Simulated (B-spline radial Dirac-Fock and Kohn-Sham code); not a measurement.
The free dubnium atom: differential elastic cross section for electrons at 200 keV

Model: relativistic (Dirac) partial waves in the static field of the Dirac-Fock atom with Furness-McCarthy exchange, without polarisation or absorption potentials. Program: a radial atomic solver.

Input of the calculation (task.json; shells as n, l, electrons):

```json
{"items": [{
  "Z": 105,
  "q": 0,
  "cfg": [[1, 0, 2], [2, 0, 2], [2, 1, 6], [3, 0, 2], [3, 1, 6], [3, 2, 10], [4, 0, 2], [4, 1, 6], [4, 2, 10], [4, 3, 14], [5, 0, 2], [5, 1, 6], [5, 2, 10], [5, 3, 14], [6, 0, 2], [6, 1, 6], [6, 2, 3], [7, 0, 2]],
  "A": 268,
  "rrms": 5.9599,
  "do": "elastic",
  "energies": [[200000, 0]],
  "theta": [0, 1, 2, 3, 5, 7, 10, 15, 20, 25, 30, 40, 50, 60, 70, 80, 90, 100, 110, 120, 130, 140, 150, 160, 170, 180]
}]}
```

Run with: `python xray2_run.py task.json out`

```
θ (°)  dσ/dΩ (a₀²/sr)  Sherman function
    0            1400             0.000
    1             159             0.000
    2            28.9             0.000
    3            8.46             0.000
    5            1.67             0.000
    7           0.546             0.000
   10           0.165             0.000
   15          0.0397             0.001
   20          0.0139             0.007
   25         0.00612             0.019
   30         0.00313             0.037
   40         0.00114             0.072
   50        0.000582             0.070
   60        0.000366             0.011
   70        0.000260            -0.090
   80        0.000197            -0.213
   90        0.000155            -0.342
  100        0.000126            -0.464
  110        0.000104            -0.568
  120        8.70e-05            -0.640
  130        7.45e-05            -0.669
  140        6.52e-05            -0.644
  150        5.85e-05            -0.559
  160        5.40e-05            -0.414
  170        5.13e-05            -0.220
  180        5.05e-05             0.000
```

Q: What integrated cross sections go with this distribution?

A: The total elastic cross section is 0.773 a₀², the first transport cross section 0.00310 a₀² and the second, weighted with (3/2) sin²θ, 0.00661 a₀². The mean deflection is ⟨1 − cos θ⟩ = 0.00401, and 0.075 % of the collisions scatter beyond 90°.
